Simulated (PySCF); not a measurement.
**Eu(II) with different ligands**

Computed with PySCF 2.14.0, PBE0, def2-SVP on the ligands, density fitting, scalar-relativistic core potentials, no spin-orbit coupling, vacuum. The metal has lcecp-0-SVP with ECP53. Each complex is relaxed within the symmetry of a template of the same shape. Distances are means of the shortest metal–ligand contacts, charges and spins Mulliken's; removal energies are rigid, with the ligand's formal charge and no counterpoise, so too large; for an anion taken off a cation in vacuum most of it is the attraction of opposite charges, and multiply charged cations can part far more cheaply with an electron moved from ligand to metal. lcecp potentials hold a fixed number of 4f electrons in the core, out of states, spins and gaps. Ligands: NC cyanide bound by N.

| complex | point group | M–first ligand (Å) | charge on M (e) | removal of one first-named ligand (eV) | strongest infrared band, degenerate modes summed (cm⁻¹) | unstable modes (below −25 cm⁻¹) |
| --- | --- | --- | --- | --- | --- | --- |
| [Eu(CH3)3]− | C3 | 2.710 | 0.70 | 3.60 | – | 3 (soft) |
| [Eu(NH2)3]− | C2 | 2.431 | 0.42 | 4.40 | 379 | 0 |
| [Eu(NC)3]− | D3h | 2.465 | 0.88 | 3.72 | 2179 | 0 |
| [Eu(SH)3]− | C3h | 2.849 | 0.42 | 3.80 | 230 | 0 |
| [Eu(CN)3]− | D3h | 2.628 | 0.82 | 3.61 | 264 | 0 |

Task: A further member has point group D3h, M–first ligand (Å) 2.267, charge on M (e) 0.55, removal of one first-named ligand (eV) 4.73, strongest infrared band, degenerate modes summed (cm⁻¹) 230, unstable modes (below −25 cm⁻¹) 0. Which complex is it?

Result: [Eu(OH)3]−. The answer isn't unique; the calculation gave this one.

Members with unstable modes aren't minima as they stand: saddle points kept by symmetry or, where the modes are soft, flat surfaces and noise. Moved off a saddle point of the template and relaxed again: [Eu(CH3)3]−, [Eu(NH2)3]−, [Eu(SH)3]−. One start shape was tried for each, so a minimum needn't be the lowest isomer.

Timing: 24 timed runs behind this (inputs of 7 to 13 atoms) took 0.7 s to 2.9 min of wall time each (median 23 s), on 2 threads of various AMD EPYC and Arm Neoverse processors. The hosts were shared with other jobs.
